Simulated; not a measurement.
The aim was a calculation of C2H8Si, charge +1, doublet, at a GFN2-xTB geometry (a state made from the parent by changing its charge; the spin is typed, not shown lowest) with R2SCAN/def2-SVP.

Here is a job for the program.
Input:
```yaml
crystal:
  periodic: [false, false, false]
  atoms:
    - {symbol: Si, position_ang: [0.04468989, -0.54191317, -0.46164212]}
    - {symbol: C, position_ang: [1.29101569, 0.84810625, 0.13814376]}
    - {symbol: C, position_ang: [-1.37282337, 0.14390033, 0.70692156]}
    - {symbol: H, position_ang: [0.09639045, -1.95945138, -0.08865279]}
    - {symbol: H, position_ang: [0.09809637, -0.39891137, -1.92037678]}
    - {symbol: H, position_ang: [1.03247155, 1.81727225, -0.28054921]}
    - {symbol: H, position_ang: [2.25431766, 0.52522285, -0.24893284]}
    - {symbol: H, position_ang: [1.32086345, 0.90712564, 1.22133276]}
    - {symbol: H, position_ang: [-2.26643254, -0.37831681, 0.37407838]}
    - {symbol: H, position_ang: [-1.49590076, 1.21539080, 0.58678531]}
    - {symbol: H, position_ang: [-1.17461848, -0.09358710, 1.74891300]}
basis:
  gaussian:
    orbitals: def2-SVP
hamiltonian:
  xc: r2scan
total_charge: 1
magnetization: {spin_polarized: true, initial_magnetization: 1}
kpoints:
  mp_grid: {grid: [1, 1, 1]}
```

The log (banner, timings and long lists left out):

```
Error: invalid value for `basis.gaussian`: such a run doesn't read kpoints; remove what it names
```

Task: Diagnose this run.

Result: A plane-wave key was typed in a Gaussian-basis run. The program stops before any SCF cycle: `Error: invalid value for 'basis.gaussian': such a run doesn't read kpoints; remove what it names`. Mend: drop it.
```diff
 magnetization: {spin_polarized: true, initial_magnetization: 1}
-kpoints:
-  mp_grid: {grid: [1, 1, 1]}
```
The mended run converges to -369.91915 Eh.
